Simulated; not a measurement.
Reactions of C$_{4}$H$_{7}$ClSi, SMILES `C=C[SiH](Cl)C=C`.

Isolated molecules relaxed with PBE0-D4/def2-TZVP; ΔE leaves out vibrations. CCSD(T)/CBS is the MP2 limit (def2-TZVPP, def2-QZVPP) plus CCSD(T) − MP2 in def2-TZVPP, frozen cores. This one scheme is used for every species. DFT in def2-TZVPP. For Br, Ge outer-core shells are correlated without core-valence functions, which leaves a few kJ/mol of doubt a bond. Scalar relativity is left out up to krypton. One conformer a species, not always the lowest.

| reaction | ωB97X-V (eV) | HF/CBS(def2) (eV) | MP2/CBS(def2) (eV) | B2PLYP (eV) |
| --- | --- | --- | --- | --- |
| `C=C[SiH](Cl)C=C` + `[NH2][GeH3]` → `C=C[NH][GeH3]` + `C=C[SiH2]Cl` | 0.40 | 0.38 | 0.49 | 0.39 |
| `C=C[SiH](Cl)C=C` + HBr → `C=C[SiH](Br)C=C` + HCl | 0.03 | 0.06 | -0.03 | 0.03 |
| `C=C[SiH](Cl)C=C` + H₂ → `C=C[SiH2]Cl` + ethylene | -0.14 | -0.41 | -0.02 | -0.19 |
| `C=C[SiH](Cl)C=C` + HBr → `C=C[SiH](Cl)Br` + ethylene | -0.93 | -1.01 | -1.00 | -0.95 |
| `C=C[SiH](Cl)C=C` + `C#C[SiH](C)Cl` → `C=C[Si@H](Cl)C#C[Si@H](C)Cl` + ethylene | -0.31 | -0.38 | -0.35 | -0.38 |
| `C=C[SiH](Cl)C=C` → `C=CC=C` + `[SiH]Cl` | 2.32 | 2.04 | 2.43 | 2.07 |
| `C=C[SiH](Cl)C=C` + `BNCO` → `BNCOC=C` + `C=C[SiH2]Cl` | 0.54 | 0.53 | 0.68 | 0.56 |
| `C=C[SiH](Cl)C=C` + H₂O → `C=C[SiH](O)Cl` + ethylene | -1.03 | -1.22 | -0.96 | -1.08 |
| `C=C[SiH](Cl)C=C` + HCl → `C=C[SiH](Cl)Cl` + ethylene | -0.99 | -1.09 | -1.00 | -1.01 |
| `C=C[SiH](Cl)C=C` + NH₃ → `C=C[SiH](N)Cl` + ethylene | -0.62 | -0.73 | -0.60 | -0.64 |

(1) Give the CCSD(T)/CBS values in the same order. (Estimate.)

Largest T1 diagnostic: 0.013, for `[SiH]Cl`.

Answers

(1) The calculation gave: 0.48, -0.01, -0.11, -0.95, -0.34, 2.23, 0.65, -0.98, -0.97, -0.60 eV.

Wall times of runs on species here (2 to 17 atoms): PBE0-D4/def2-TZVPP single point (21 runs), 0.05 to 4.2 s each on 2 to 4 threads, plus one NVIDIA H100 GPU for 3 of the runs; PBE0-D4/def2-TZVP vibrational analysis (18 runs), 0.15 s to 2.9 min each on 2 to 4 threads, plus one NVIDIA H100 GPU for one of the runs. They ran on various AMD EPYC, Arm Neoverse and Intel Xeon processors (where recorded). Some hosts and some GPUs were shared with other jobs. The program was a development build.
